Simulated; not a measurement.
Reaction (ligand exchange at the Si–N bond): `C[SiH2]N[SiH2]F` + `[SiH3][TeH]` → `C[SiH2][Te][SiH3]` + `N[SiH2]F`

Program: an electronic-structure code. Geometries: PBE0-D4/def2-TZVP. ΔE: electronic, gas phase. CCSD(T)/CBS adds triple-zeta CCSD(T) − MP2 to the extrapolated MP2 energy (def2 sets, frozen cores). Functionals use def2-TZVPP. B3LYP here is the variant with VWN-RPA as its local correlation; programs differ in this. Elements past krypton have def2 core potentials. For Te outer-core shells are correlated without core-valence functions, which leaves a few kJ/mol of doubt a bond. Each species was taken in one conformer, which may not be the lowest.

```
             level  ΔE (kcal/mol)  difference from CCSD(T)/CBS
            PBE-D4           -4.9                         -1.9
         r2SCAN-D4           -3.0                          0.0
           PBE0-D4           -4.5                         -1.5
          B3LYP-D4           -2.1                          0.9
           ωB97X-V           -1.9                          1.1
           ωB97M-V           -1.9                          1.1
            B2PLYP           -1.6                          1.4
               PBE           -4.3                         -1.3
            r2SCAN           -2.8                          0.2
              PBE0           -3.9                         -0.9
             B3LYP           -1.0                          2.0
     HF/def2-TZVPP            1.0                          4.0
    MP2/def2-TZVPP           -3.6                         -0.6
SCS-MP2/def2-TZVPP           -1.9                          1.1
   CCSD/def2-TZVPP           -0.8                          2.2
CCSD(T)/def2-TZVPP           -1.5                          1.5
     HF/def2-QZVPP            1.3                          4.3
    MP2/def2-QZVPP           -4.4                         -1.4
SCS-MP2/def2-QZVPP           -2.6                          0.4
      HF/CBS(def2)            1.3                          4.3
     MP2/CBS(def2)           -5.2                         -2.2
    CCSD/CBS(def2)           -2.4                          0.6
       CCSD(T)/CBS           -3.0                            0
```

Largest T1 diagnostic among the species: 0.011.

The D4 term adds −1.1 kcal/mol with B3LYP and −0.6 kcal/mol with PBE0; it sums over pairs of atoms, weighted by their polarisabilities, and B3LYP, whose exchange is more repulsive, gets the larger term. In def2-TZVPP, CCSD(T) changes the Hartree–Fock value by −2.5 kcal/mol (the triples alone add −0.7 kcal/mol) and MP2 changes it by −4.6 kcal/mol.

CCSD(T)/CBS has its own doubt, a few kJ/mol and more with outer-core shells, so smaller differences from it don't rank the levels.

Wall-clock times of runs on species here (6 to 13 atoms): PBE-D4/def2-TZVPP single point (4 runs), 1.7 to 3.3 s each; B3LYP-D4/def2-TZVPP single point (4 runs), 2.4 to 6.5 s each; B97M-V/def2-TZVPP single point (3 runs), 5.5 to 11 s each; wB97M-V/def2-TZVPP single point (4 runs), 6.5 to 16 s each; PBE0-D4/def2-TZVP relaxation (4 runs), 12 to 82 s each; CCSD(T)/def2-TZVPP single point (4 runs), 21 s to 4.8 min each. They ran on 2 to 4 threads of Arm Neoverse V1 (where recorded). Some hosts were shared, and the program was a development build.
